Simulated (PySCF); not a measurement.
Geometries of 2 isomers of CH9FGe2Si, from PySCF 2.14.0, PBE0-D3(BJ)/def2-SVP geometry optimisation, gas phase. One conformer each, no zero-point energy, no frequencies.

Question: Which isomer lies lower at this level?
A.
```xyz
14
angstrom
C     -2.005    0.667    0.161
Si    -1.067   -0.730    0.994
Ge     0.859   -1.276   -0.303
Ge     2.130    0.778   -0.542
F      0.992    2.061   -0.126
H     -2.350    0.364   -0.839
H     -2.882    0.964    0.756
H     -1.333    1.532    0.051
H     -1.909   -1.957    1.152
H     -0.579   -0.326    2.349
H      0.490   -1.794   -1.708
H      1.759   -2.332    0.370
H      2.611    1.121   -1.965
H      3.285    0.928    0.467
```
B.
```xyz
14
angstrom
F      1.545    1.654   -0.281
C      1.786    0.732    0.717
Ge     1.314   -1.067    0.040
Ge    -0.767   -0.746   -1.155
Si    -2.173    0.629    0.184
H      1.164    0.982    1.594
H      2.844    0.795    1.019
H      2.437   -1.591   -0.876
H      1.151   -2.029    1.235
H     -0.479   -0.054   -2.500
H     -1.446   -2.100   -1.440
H     -2.414   -0.038    1.502
H     -1.481    1.931    0.427
H     -3.490    0.885   -0.474
```

Answer: A. That is `C[SiH2][GeH2][GeH2][F]`, 39.4 kcal/mol below the other.

```tsv
SMILES	atoms numbered as above	E (Eh)	relative (kcal/mol)	relative (kJ/mol)	dipole (D)
C[SiH2][GeH2][GeH2][F]	[CH3:1][SiH2:2][GeH2:3][GeH2:4][F:5]	-4585.40758	0.0	0.0	1.28
F[CH2][GeH2][GeH2][SiH3]	[F:1][CH2:2][GeH2:3][GeH2:4][SiH3:5]	-4585.34479	39.4	164.8	1.39
```

As drawn, the lower has an Si–C bond, which the higher lacks.

Cost: of two timed runs behind this (PBE0-D3(BJ)/def2-SVP geometry optimisation; inputs of 14 atoms), the shorter needed 4.5 min of wall time and the longer 6.3 min, on one thread of Arm Neoverse N1 (where recorded). Some hosts were shared with other jobs, which can slow a run.
